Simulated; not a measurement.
`B[SiH2]CCl` + `CF` → `B[SiH2]CF` + `CCl` at 700 K and 1 bar (formal exchange of groups at the Si–C bond).

Isolated molecules relaxed with PBE0-D4/def2-TZVP; ΔE leaves out vibrations. CBS: MP2 limit from def2 TZ/QZ plus the TZ coupled-cluster correction, frozen cores. This one scheme is used for every species. Each species was taken in one conformer, which may not be the lowest. Close contacts that the SMILES don't draw, and that count in the energies: Cl···B 2.22 Å in `B[SiH2]CCl`.

```tsv
species	CCSD(T)/CBS energy (Eh)	H − E (kJ/mol)	S (J/(mol·K))
`B[SiH2]CCl`	-815.27148	247.0	435.4
`CF`	-139.63461	133.6	263.9
`B[SiH2]CF`	-455.26817	247.7	449.7
`CCl`	-499.63220	131.4	278.6
```

H − E and S are ideal-gas, rigid-rotor, harmonic terms from PBE0-D4/def2-TZVP, for one conformer and one mirror image of each species. 1 Eh = 2625.50 kJ/mol, R = 8.31446 J/(mol·K).

By hand: ΔE, ΔH, ΔS and ΔG.

ΔE = (-455.26817) + (-499.63220) − (-815.27148) − (-139.63461) = 0.00572 Eh = 15.0 kJ/mol. Δ(H − E) = 247.7 + 131.4 − 247.0 − 133.6 = -1.5, so ΔH = 13.5 kJ/mol. ΔS = 449.7 + 278.6 − 435.4 − 263.9 = 29.0 J/(mol·K). ΔG = 13.5 − 700 × (29.0)/1000 = -6.8 kJ/mol.

By hand: the equilibrium constant, and the temperature at which ΔG would vanish if ΔH and ΔS stayed fixed.

log₁₀ K = −ΔG/(RT ln 10) = 0.5. ΔG = 0 at ΔH/ΔS = 466 K.

TΔS isn't small against ΔH here. A doubt of 5 kJ/mol in ΔE shifts log₁₀ K by 0.4 here. Other conformers and mirror images would add mixing entropy, several J/(mol·K) or more a flexible species. Modes under 60 cm⁻¹, often nearly free rotors, make the harmonic entropy too high. These are equilibria of isolated gas molecules and say nothing of rates. Largest T1 diagnostic: 0.012 (customary marks: 0.02 for closed shells, 0.045 for open ones).

Wall-clock times of runs on species here (5 to 10 atoms): PBE0-D4/def2-TZVP relaxation (4 runs), 4.2 to 60 s each; PBE0-D4/def2-TZVP vibrational analysis (4 runs), 7.5 s to 2.9 min each. They ran on 2 threads of Arm Neoverse V2 (where recorded). Some hosts were shared, so the times are rough. The program was a development build.
